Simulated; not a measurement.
Redistribution: C2H7FSi + SiH2(SiH3)F → C2H10Si2 + SiH2F2

Species: C2H7FSi `CC[SiH2]F`, singlet; SiH2(SiH3)F, singlet; C2H10Si2 `CC[SiH2][SiH3]`, singlet; SiH2F2 `F[SiH2]F`, singlet. The partners trade F for SiH3; both sit on Si, so the bond types are kept.

Shapes, held fixed at every level: PBE0-D4/def2-TZVP. Flexible molecules stand in one conformer, not always the lowest. Programs: an electronic-structure code. The zero-point and thermal change to 298 K, harmonic and unscaled (PBE0-D4/def2-TZVP), is +0.7 kJ/mol.

```csv
level,kind,ΔH(298 K) (kJ/mol),less CCSD(T)/CBS estimate,core time (sum over the molecules)
SPW92/def2-TZVPP,LDA,-23.5,+0.4,15 s
r2SCAN-D4/def2-TZVPP,meta-GGA,-22.6,+1.3,43 s
B3LYP-D4/def2-TZVPP,global hybrid,-20.6,+3.3,45 s
wB97M-V/def2-TZVPP,range-separated hybrid,-21.5,+2.4,1.7 min
CCSD/def2-SVP,coupled cluster or CI,-23.3,+0.6,–
CCSD(T)/def2-TZVPP,coupled cluster or CI,-25.6,-1.7,13 min
CCSD(T)/CBS estimate,coupled cluster or CI,-23.9,0.0,19 min
```

The highest level, CCSD(T)/CBS estimate, gives ΔH(298 K) = -23.9 kJ/mol; the levels span -25.6 to -20.6. The column of differences is taken from that level and isn't an error. No measured value is set beside it here. The CBS estimate extrapolates MP2 from def2-TZVPP and def2-QZVPP and adds CCSD(T) − MP2 in the triple-zeta set, cores frozen. Core time is wall time times threads, on shared x86 and Arm servers, and rough.

Time and hardware: 28 of the runs behind this (inputs of 5 to 14 atoms) took 0.3 s to 3.1 min of wall time each (median 4.3 s), on 2 to 4 threads of various AMD EPYC and Arm Neoverse processors (where recorded), plus one NVIDIA H100 GPU for 2 of the runs. Some hosts and some GPUs were shared with other jobs. The program was a development build.
